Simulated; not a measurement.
Results of a calculation; reference values are marked as such.
Species: the astatine anion At-. Configuration: [Rn].

Level of theory: scalar-relativistic Kohn-Sham, LDA (Slater exchange, Perdew-Wang correlation), spin-polarised, spherical densities, finite nucleus; Fermi nuclear charge, rms radius 5.5391 fm; Watson sphere of charge +0.76 and radius 3.22 bohr (a radial shooting solver on a logarithmic mesh with Libxc functionals).

Energy parts (hartree; the electron-nucleus part includes the sphere):
total: -22868.3367
kinetic: 26076.5823
electron-nucleus: -57291.3458
Hartree: 8745.8868
exchange-correlation: -399.4600

Orbitals (lengths in bohr, moments of r in powers of bohr; r(90%) holds 90 % of the orbital's charge):
| orbital | occ. | eigenvalue (hartree) | r(90%) | <r^2> |
|---|---|---|---|---|
| 1s | 2 | -3519.878 | 0.0281 | 0.0003257 |
| 2s | 2 | -638.1559 | 0.100 | 0.004916 |
| 2p | 6 | -543.2149 | 0.0961 | 0.004238 |
| 3s | 2 | -155.6194 | 0.244 | 0.03156 |
| 3p | 6 | -128.6711 | 0.252 | 0.03297 |
| 3d | 10 | -102.3290 | 0.237 | 0.02733 |
| 4s | 2 | -36.54262 | 0.521 | 0.1491 |
| 4p | 6 | -27.71054 | 0.562 | 0.1716 |
| 4d | 10 | -17.85297 | 0.604 | 0.1906 |
| 4f | 14 | -7.06062 | 0.657 | 0.2072 |
| 5s | 2 | -6.75569 | 1.12 | 0.6953 |
| 5p | 6 | -4.19735 | 1.28 | 0.9013 |
| 5d | 10 | -1.36306 | 1.68 | 1.457 |
| 6s | 2 | -0.64075 | 2.88 | 4.416 |
| 6p | 6 | -0.19033 | 4.13 | 8.618 |

The highest occupied level is 6p at -5.179 eV. The density falls to 0.001 e/bohr^3 at r = 4.89 bohr. The electron density at the nucleus is 3.79e+06 e/bohr^3 (large components only).

The calculation behind this needed 0.8 s on one thread (processor not recorded).
